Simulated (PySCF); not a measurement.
A side-by-side comparison of computed properties.

First species: C6H14FNSi.
InChI=1S/C6H14FNSi/c1-5(7)6-3-4-9(6)8-2/h5-6,8-9H,3-4H2,1-2H3/t5-,6+,9-/m1/s1

Second species: C7H8ClFSi.
Numbering: `[CH3:1]/[CH:2]=[CH:3]\[C:4]1=[C:5]([F:6])[SiH2:7][CH:8]=[C:9]1[Cl:10]` (hydrogens: H11, H12, H13 on C1; H14 on C2; H15 on C3; H16, H17 on Si7; H18 on C8)

Geometry (GFN2-xTB, Å), atoms numbered from 1 in this order:
```
atom  x, y, z in Å
C1     2.368   -0.739   -0.815
C2     2.244    0.500    0.002
C3     1.115    1.018    0.480
C4    -0.215    0.440    0.349
C5    -0.579   -0.843    0.550
F6     0.297   -1.789    0.946
Si7   -2.440   -1.116    0.319
C8    -2.578    0.716   -0.079
C9    -1.370    1.283    0.004
Cl10  -1.089    2.955   -0.309
H11    1.419   -1.010   -1.273
H12    2.687   -1.571   -0.186
H13    3.115   -0.602   -1.595
H14    3.172    1.024    0.193
H15    1.144    1.968    0.999
H16   -2.741   -1.995   -0.808
H17   -3.103   -1.510    1.558
H18   -3.455    1.279   -0.345
```

Levels: PBE0/pcSseg-1 for dipole moment, HOMO energy, LUMO energy and HOMO–LUMO gap; GFN2-xTB for rotational constant A and rotational constant C. Geometries: GFN2-xTB. All species are isolated and taken at one optimised geometry, non-relativistic unless stated. Electronic properties by PySCF.

The conformers computed, where there is a choice (atom-mapped SMILES and torsion angles):
- `[CH3:1][NH:2][Si@@H:3]1[CH2:4][CH2:5][C@H:6]1[C@@H:7]([CH3:8])[F:9]`: C1–N2–Si3–C4 165°, C5–C6–C7–C8 173°
- `[CH3:1]/[CH:2]=[CH:3]\[C:4]1=[C:5]([F:6])[SiH2:7][CH:8]=[C:9]1[Cl:10]`: C2–C3–C4–C5 46°

**Question.** Which has the higher rotational constant C?

**Answer.** The first: 0.686 GHz against 0.537 GHz, a difference of 0.149 GHz.

**Question.** Which has the higher LUMO energy?

**Answer.** The first: 0.59 eV against -1.82 eV, a difference of 2.41 eV.

**Question.** Which of the two has the higher HOMO energy, and by how much?

**Answer.** The second: -6.48 eV against -6.81 eV, a difference of 0.33 eV.

**Question.** Which of the two has the higher dipole moment, and by how much?

**Answer.** The first: 3.19 D against 1.06 D, a difference of 2.13 D.

**Question.** Which of the two has the higher HOMO–LUMO gap, and by how much?

**Answer.** The first: 7.40 eV against 4.66 eV, a difference of 2.74 eV.

**Question.** Which has the higher rotational constant A?

**Answer.** The first: 1.807 GHz against 1.091 GHz, a difference of 0.716 GHz.

On the first: The dipole equals about 10.6 × 10⁻³⁰ C·m (1 D = 3.33564 × 10⁻³⁰ C·m).

On the second: The dipole equals about 3.5 × 10⁻³⁰ C·m (1 D = 3.33564 × 10⁻³⁰ C·m).

Time and hardware: of two timed runs behind this (PBE0/pcSseg-1 NMR shielding; inputs of 18 to 23 atoms), the shorter needed 59 s of wall time and the longer 1.7 min, on one thread of Arm Neoverse N1 or Arm Neoverse V1. The hosts were shared with other jobs, which can slow a run.
